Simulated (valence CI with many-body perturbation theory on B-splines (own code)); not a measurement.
Bk⁴⁶⁺: E2, M1 decay

Computed by configuration interaction combined with many-body perturbation theory (CI+MBPT): five valence electrons over a frozen Dirac-Fock core [Kr] 4d10, radial functions for each j: 7 s, 7 p, 7 d, 7 f, 4 g, 2 h, with the one-electron correlation potential Σ1, the two-electron term Σ2, the three-electron term Σ3, Breit, model QED; selected CI, second order for the rest (own B-spline code, finite nucleus).

The last digits are not significant, and no measured levels were compared; by estimate large intervals hold to a few tenths of a per cent, small ones and those within an open d or f shell to about a per cent. Among the levels kept, up to 520 cm⁻¹ of a level comes from second order outside the variational space, and about a tenth of that is noise between levels of different J, which matters for small intervals. Only levels of the ground parity were solved; by the run's estimate the other parity begins above the list, which can be wrong where configurations are misplaced.

Lines 51 to 100 of 120 in falling wavelength, among levels below 400340 cm⁻¹, chosen from the decays that carry over 1 % of a level's rate. Wavelengths and rates use the calculated energies. Electric multipoles are in the length gauge, E1 and E2 with the static RPA response of the core. S is in atomic units (e²a₀⁴ for E2 and M2, e²a₀⁶ for E3), for M1 in squared Bohr magnetons. Weak lines are less certain than strong ones. Lines between different terms over intervals too small for the method are left out, as are lines whose strength nearly cancels.

Levels are named by their leading jj configuration (3d3/2^4 stands for four electrons in 3d with j = 3/2), which in mixed levels can hold well under half, so a name can repeat and another be missing. Letters in brackets count levels of one name in rising energy.

```csv
λ vac (nm),Upper,Lower,Type,A (s⁻¹),S (a.u.)
89.55,(4f5/2^4 4f7/2) J=5/2 [b],(4f5/2^4 4f7/2) J=7/2 [a],M1,2.69e+03,4.29e-01
87.62,(4f5/2^4 4f7/2) J=3/2 [b],(4f5/2^4 4f7/2) J=3/2 [a],M1,5.75e+02,5.74e-02
87.22,(4f5/2^4 4f7/2) J=7/2 [c],(4f5/2^4 4f7/2) J=9/2 [b],M1,2.06e+03,4.04e-01
86.40,(4f5/2^3 4f7/2^2) J=13/2 [a],(4f5/2^4 4f7/2) J=11/2 [a],M1,1.95e+04,6.51e+00
84.45,(4f5/2^4 4f7/2) J=7/2 [a],(4f5/2^5) J=5/2,M1,6.83e+04,1.22e+01
84.29,(4f5/2^3 4f7/2^2) J=5/2 [c],(4f5/2^4 4f7/2) J=5/2 [b],M1,3.26e+03,4.34e-01
82.52,(4f5/2^4 4f7/2) J=3/2 [b],(4f5/2^4 4f7/2) J=5/2 [a],M1,3.89e+02,3.25e-02
82.21,(4f5/2^3 4f7/2^2) J=11/2 [b],(4f5/2^4 4f7/2) J=9/2 [b],M1,5.72e+03,1.42e+00
81.87,(4f5/2^3 4f7/2^2) J=7/2 [b],(4f5/2^4 4f7/2) J=7/2 [b],M1,5.90e+03,9.60e-01
81.82,(4f5/2^3 4f7/2^2) J=15/2 [a],(4f5/2^4 4f7/2) J=15/2,M1,5.39e+04,1.75e+01
81.17,(4f5/2^3 4f7/2^2) J=11/2 [a],(4f5/2^4 4f7/2) J=9/2 [a],M1,4.30e+04,1.02e+01
78.99,(4f5/2^3 4f7/2^2) J=5/2 [b],(4f5/2^4 4f7/2) J=7/2 [b],M1,1.42e+04,1.56e+00
77.27,(4f5/2^3 4f7/2^2) J=9/2 [b],(4f5/2^4 4f7/2) J=7/2 [b],M1,2.01e+04,3.44e+00
76.66,(4f5/2^4 4f7/2) J=5/2 [a],(4f5/2^5) J=5/2,M1,5.97e+04,5.99e+00
74.25,(4f5/2^3 4f7/2^2) J=3/2 [a],(4f5/2^4 4f7/2) J=1/2,M1,5.74e+04,3.49e+00
73.23,(4f5/2^3 4f7/2^2) J=11/2 [c],(4f5/2^4 4f7/2) J=9/2 [b],M1,1.18e+04,2.06e+00
73.16,(4f5/2^3 4f7/2^2) J=9/2 [c],(4f5/2^4 4f7/2) J=7/2 [b],M1,2.19e+04,3.18e+00
73.12,(4f5/2^4 4f7/2) J=7/2 [c],(4f5/2^4 4f7/2) J=7/2 [b],M1,4.21e+03,4.89e-01
72.73,(4f5/2^4 4f7/2) J=3/2 [a],(4f5/2^5) J=5/2,M1,3.61e+04,2.06e+00
72.24,(4f5/2^3 4f7/2^2) J=5/2 [a],(4f5/2^4 4f7/2) J=3/2 [a],M1,3.77e+04,3.16e+00
71.99,(4f5/2^3 4f7/2^2) J=17/2 [a],(4f5/2^4 4f7/2) J=15/2,M1,4.76e+04,1.18e+01
70.79,(4f5/2^3 4f7/2^2) J=1/2,(4f5/2^4 4f7/2) J=1/2,M1,1.59e+04,4.18e-01
70.25,(4f5/2^3 4f7/2^2) J=15/2 [b],(4f5/2^4 4f7/2) J=13/2,M1,3.11e+04,6.40e+00
70.12,(4f5/2^3 4f7/2^2) J=9/2 [b],(4f5/2^4 4f7/2) J=11/2 [a],M1,8.66e+02,1.11e-01
68.74,(4f5/2^3 4f7/2^2) J=5/2 [a],(4f5/2^4 4f7/2) J=5/2 [a],M1,7.00e+04,5.06e+00
67.26,(4f5/2^3 4f7/2^2) J=7/2 [b],(4f5/2^4 4f7/2) J=9/2 [a],M1,4.25e+04,3.83e+00
67.16,(4f5/2^3 4f7/2^2) J=3/2 [a],(4f5/2^4 4f7/2) J=3/2 [a],M1,3.44e+04,1.54e+00
66.72,(4f5/2^3 4f7/2^2) J=9/2 [c],(4f5/2^4 4f7/2) J=11/2 [a],M1,7.46e+03,8.21e-01
66.02,(4f5/2^3 4f7/2^2) J=11/2 [b],(4f5/2^4 4f7/2) J=13/2,M1,3.31e+03,4.24e-01
65.91,(4f5/2^4 4f7/2) J=1/2,(4f5/2^5) J=5/2,E2,4.89e+00,1.09e-03
65.59,(4f5/2^3 4f7/2^2) J=9/2 [a],(4f5/2^4 4f7/2) J=7/2 [a],M1,1.22e+05,1.28e+01
65.01,(4f5/2^3 4f7/2^2) J=13/2 [b],(4f5/2^4 4f7/2) J=13/2,M1,4.28e+03,6.10e-01
64.32,(4f5/2^3 4f7/2^2) J=1/2,(4f5/2^4 4f7/2) J=3/2 [a],M1,8.67e+04,1.71e+00
64.13,(4f5/2^3 4f7/2^2) J=9/2 [b],(4f5/2^4 4f7/2) J=9/2 [a],M1,8.84e+03,8.64e-01
64.12,(4f5/2^3 4f7/2^2) J=3/2 [a],(4f5/2^4 4f7/2) J=5/2 [a],M1,7.85e+03,3.07e-01
63.71,(4f5/2^3 4f7/2^2) J=11/2 [b],(4f5/2^4 4f7/2) J=11/2 [a],M1,1.02e+04,1.17e+00
63.51,(4f5/2^3 4f7/2^2) J=13/2 [c],(4f5/2^4 4f7/2) J=13/2,M1,3.01e+03,4.00e-01
63.49,(4f5/2^3 4f7/2^2) J=5/2 [a],(4f5/2^4 4f7/2) J=7/2 [a],M1,4.88e+04,2.78e+00
63.10,(4f5/2^3 4f7/2^2) J=5/2 [c],(4f5/2^4 4f7/2) J=7/2 [b],M1,9.08e+03,5.07e-01
62.77,(4f5/2^3 4f7/2^2) J=13/2 [b],(4f5/2^4 4f7/2) J=11/2 [a],M1,7.77e+03,9.97e-01
61.37,(4f5/2^3 4f7/2^2) J=13/2 [c],(4f5/2^4 4f7/2) J=11/2 [a],M1,1.32e+04,1.58e+00
61.27,(4f5/2^3 4f7/2^2) J=9/2 [c],(4f5/2^4 4f7/2) J=9/2 [a],M1,3.75e+03,3.20e-01
61.26,(4f5/2^3 4f7/2^2) J=7/2 [a],(4f5/2^4 4f7/2) J=5/2 [a],M1,7.08e+04,4.82e+00
61.24,(4f5/2^4 4f7/2) J=7/2 [c],(4f5/2^4 4f7/2) J=9/2 [a],M1,5.40e+02,3.68e-02
58.73,(4f5/2^3 4f7/2^2) J=11/2 [b],(4f5/2^4 4f7/2) J=9/2 [a],M1,3.24e+03,2.92e-01
58.18,(4f5/2^3 4f7/2^2) J=11/2 [c],(4f5/2^4 4f7/2) J=11/2 [a],M1,5.91e+03,5.18e-01
58.15,(4f5/2^3 4f7/2^2) J=9/2 [d],(4f5/2^4 4f7/2) J=11/2 [a],M1,2.89e+04,2.10e+00
57.76,(4f5/2^3 4f7/2^2) J=17/2 [b],(4f5/2^4 4f7/2) J=15/2,M1,3.39e+01,4.35e-03
57.30,(4f5/2^3 4f7/2^2) J=13/2 [b],(4f5/2^4 4f7/2) J=15/2,M1,1.85e+04,1.81e+00
57.05,(4f5/2^3 4f7/2^2) J=7/2 [a],(4f5/2^4 4f7/2) J=7/2 [a],M1,2.17e+04,1.19e+00
```

Run time: the calculation behind this took 9.3 min on one thread of Arm Neoverse V1. The host was shared with other jobs.
